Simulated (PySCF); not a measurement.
**Telling isomers of C₈H₇BrO apart by NMR**

Theory: geometry: PBE0-D3(BJ)/def2-SVP, shieldings: GIAO PBE0/pcSseg-1, in PySCF 2.14 (fast rotation and ring inversion assumed for equivalent nuclei, non-relativistic Hamiltonian, isolated molecule, a single conformation).

Shifts are taken against calculated references (same method and geometry level): TMS for ¹H and ¹³C. Where no couplings were computed, multiplicities follow the n + 1 count of equivalent neighbours, and m marks all less simple cases (inequivalent or close neighbours, rings, F or P nearby). Shifts are as computed. Against solution values, carbons near 30 ppm lie about +2 ppm off and those near 130 ppm about +5 ppm; carbons on Br a further +13 ppm. Of 1313 compounds with measured shifts, 239 miss one by over three times the rms of a fit or turn the order of signals round; such compounds aren't used in these exercises. Spin–orbit coupling, which shields carbons bonded to Br, is absent.

(1) Tabulate the signals of `Cc1ccccc1C(=O)Br`, `Cc1cccc(C(=O)Br)c1` and their relative energies.

(2) What is the quickest way to tell Cc1ccccc1C(=O)Br from Cc1cccc(C(=O)Br)c1?

Results:

(1) 
```json
{"SMILES": "Cc1ccccc1C(=O)Br", "carbon types": "3×C 4×CH 1×CH3", "δC": "182.8, 151.1, 144.8, 140.6, 137.2, 134.9, 131.4, 27.1", "δH": "8.94 (d, 1H), 7.62 (m, 1H), 7.52 (m, 1H), 7.40 (d, 1H), 2.67 (s, 3H)", "E rel. (kcal/mol)": "1.8"}
{"SMILES": "Cc1cccc(C(=O)Br)c1", "carbon types": "3×C 4×CH 1×CH3", "δC": "183.1, 144.1, 142.3, 142.1, 137.5, 133.8, 133.8, 23.1", "δH": "8.55 (s, 1H), 8.04 (d, 1H), 7.54 (m, 1H), 7.49 (m, 1H), 2.52 (s, 3H)", "E rel. (kcal/mol)": "0.0"}
```

Energies are electronic energies at PBE0/pcSseg-1 on these geometries, without zero-point or thermal terms, each for the one conformer computed, which needn't be the lowest.

(2) Both give the same number of carbon signals, with the same numbers of each carbon type, so the positions decide. The first has a substituted aromatic carbon (C) at 151.1 ppm, the second a substituted aromatic carbon (C) at 144.1 ppm. Their most deshielded carbons lie at 182.8 and 183.1 ppm.

Run times: of two timed runs behind this (PBE0/pcSseg-1 NMR shielding; inputs of 17 atoms), the shorter needed 56 s of wall time and the longer 95 s, on one thread of Arm Neoverse N1 or Arm Neoverse V2. The hosts were shared, so the times are rough.
